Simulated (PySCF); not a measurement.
**Spinor energies of At⁺ (astatine, charge +1)**

Start: [Xe] 4f14 5d10 6s2 6p4; 6p1/2 filled at m_j = -1/2, +1/2; 6p3/2 filled at m_j = +1/2, +3/2. Calculated with PySCF 2.14 in x2c-TZVPPall-2c (11s11p9d3f, 110 functions): generalised Hartree-Fock with the X2C-1e Hamiltonian and a Gaussian nucleus; one run each with spin-orbit coupling (SO) switched off, then screened by Boettger's factors.

```csv
spinor shell,electrons,"ε, spin-free (eV)","ε, screened SO (eV)",weight of nominal j (screened SO),"rms radius, screened SO (bohr)"
1s1/2,2,-96298.1,-96249.3,1.000,0.0172
2s1/2,2,-17630.9,-17615.1,1.000,0.0694
2p1/2,2,-15023.7,-16914.7,1.000,0.0585
2p3/2,4,-15023.7,-14310.6,1.000,0.0672
3s1/2,2,-4385.4,-4379.7,1.000,0.177
3p1/2,2,-3635.1,-4063.7,1.000,0.169
3p3/2,4,-3635.1,-3468.9,1.000,0.186
3d3/2,4,-2888.2,-2960.3,1.000,0.163
3d5/2,6,-2888.2,-2835.5,1.000,0.167
4s1/2,2,-1081.4,-1079.2,1.000,0.386
4p1/2,2,-831.60,-939.47,1.000,0.388
4p3/2,4,-831.60,-788.82,1.000,0.423
4d3/2,4,-546.09,-562.18,1.000,0.429
4d5/2,6,-546.09,-533.31,1.000,0.440
4f5/2,6,-232.80,-235.22,1.000,0.452
4f7/2,8,-232.80,-228.71,1.000,0.455
5s1/2,2,-221.91,-220.99,1.000,0.843
5p1/2,2,-147.26,-168.74,1.000,0.897
5p3/2,4,-147.26,-138.05,1.000,0.980
5d3/2,4,-58.766,-60.775,0.999,1.18
5d5/2,6,-58.766,-56.347,1.000,1.21
6s1/2,2,-33.640,-33.360,0.999,2.09
6p1/2,2,-18.748,-20.853,0.947,2.46
6p3/2,2,-18.748,-17.506,0.959,2.73
```

```json
{"quantity": "E (hartree)", "spin-free": "-22849.02651", "screened SO": "-22897.58120"}
{"quantity": "M_J", "spin-free": "2", "screened SO": "2"}
{"quantity": "⟨J²⟩", "spin-free": "6.013", "screened SO": "6.026"}
{"quantity": "⟨L²⟩", "spin-free": "2.009", "screened SO": "3.070"}
{"quantity": "⟨S²⟩", "spin-free": "2.004", "screened SO": "1.845"}
```

Each row is a mean over spinors that exchange with the open shell spreads, by up to 3.428 eV (6s1/2).

Breit and QED terms are absent; they matter most for the inner s and p1/2 levels.

Densities and radii are taken from the X2C orbitals without a picture-change correction, which distorts them close to the nucleus.

Without spin-orbit coupling the j labels of p, d and f shells carry no meaning; the spin-free column gives the mean over the occupied spinors of each nl shell.

Of two timed runs behind this, the shorter took 6.5 s of wall time and the longer 14 s, on one thread of Intel Xeon Platinum 8259CL. The hosts were shared with other jobs, which can slow a run. Work shared with other runs, such as the integrals, isn't counted.
